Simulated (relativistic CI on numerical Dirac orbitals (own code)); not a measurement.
Method of calculation: Dirac-Coulomb-Breit CI, KLI orbitals optimised for each configuration, a model potential for QED, unscaled Slater integrals (own radial code, finite nucleus).

The strongest absorption lines from the ground level of an ion, among the configurations computed and to levels below about 4200 eV (vacuum wavelength in Å, gf): 6.7709 (1.2), 6.8390 (1.1), 6.8614 (1.5), 7.0538 (0.047), 7.2458 (0.18), 17.962 (0.95), 18.133 (0.48), 19.261 (0.07).

Q: Which ion is it?
A. Cf⁸³⁺
B. Cf⁸¹⁺
C. Pa⁷⁴⁺
D. Cf⁷⁹⁺

A: B. Cf⁸¹⁺ has 17 electrons and the ground level 3s2 3p5 2P°_3/2; the strongest line goes to 3s2 3p4 3d 2D_5/2. The pattern of lines fixes the number of electrons, and along that sequence the line energies rise steadily with the charge (about as its square where n changes within one kind of shell, about linearly where n is kept but much faster in heavy ions where fine structure, which grows about as Z⁴, sets the gap, and irregularly where shells cross), which fixes Z. Configurations outside the model, such as inner-shell arrays, can give stronger lines. At this charge energies of transitions that change n are usually good to better than 1 %, and those within a shell (Δn = 0) to a few per cent.

LS names give the leading component of a level, which can be under half, so a name can repeat, a term be missing and a line seem to break the LS rules.

Timing: the calculation behind this took 0.86 s of wall time on one thread of Intel Xeon 6975P-C (Granite Rapids). The host was shared, so the time is rough.
